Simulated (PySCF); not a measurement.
Isomers of C4H10O2Si2, one GFN2-xTB conformer each. Single-point energies are computed at PBE0/pcSseg-1 (PySCF, gas phase, no added dispersion term), electronic only.

Task: Rank them by PBE0/pcSseg-1 energy, lowest first (kcal/mol).
A. `[CH3:1][O:2][C:3]1=[C:4]([CH3:5])[O:6][SiH2:7][SiH2:8]1` with C1–O2–C3–C4 163°
B. `[CH:1]#[C:2][CH2:3][SiH2:4][O:5][SiH2:6][O:7][CH3:8]` with C2–C3–Si4–O5 60°, C3–Si4–O5–Si6 22°, Si4–O5–Si6–O7 50°, O5–Si6–O7–C8 177°
C. `[CH3:1][C:2](=[O:3])[C@@H:4]1[SiH2:5][C@H:6]1[O:7][SiH3:8]` with C1–C2–C4–Si5 -131°, Si5–C6–O7–Si8 -115°

Result: B (0.0), A (28.0), C (39.3).

As drawn, the lowest has a C≡C bond, which the highest lacks; the highest has a three-membered ring and a C=O bond, which the lowest lacks. GFN2-xTB itself gives, in the same order: 0.0, 41.3, 50.2. Both levels put the same isomer lowest; measured from each level's own lowest isomer, the values differ by up to 13.3 kcal/mol (COC1=C(C)O[SiH2][SiH2]1: 41.3 against 28.0).

Task: Which frontier levels, dipoles and rotational constants go with these structures?

Result: 
```tsv
SMILES	HOMO (eV, PBE0/pcSseg-1)	LUMO (eV)	dipole (D)	A, B, C (MHz)
C#CC[SiH2]O[SiH2]OC	-7.34	0.71	1.55	2011, 799.5, 701.2
COC1=C(C)O[SiH2][SiH2]1	-5.75	-0.31	1.58	2019, 1249, 796.0
CC(=O)[C@@H]1[SiH2][C@H]1O[SiH3]	-6.72	-0.75	2.16	2550, 733.6, 653.5
```

Cost: 3 timed runs behind this (PBE0/pcSseg-1 NMR shielding; inputs of 18 atoms) took 38 to 81 s of wall time each, on one thread of Arm Neoverse N1 or Arm Neoverse V1. The hosts were shared, so the times are rough.
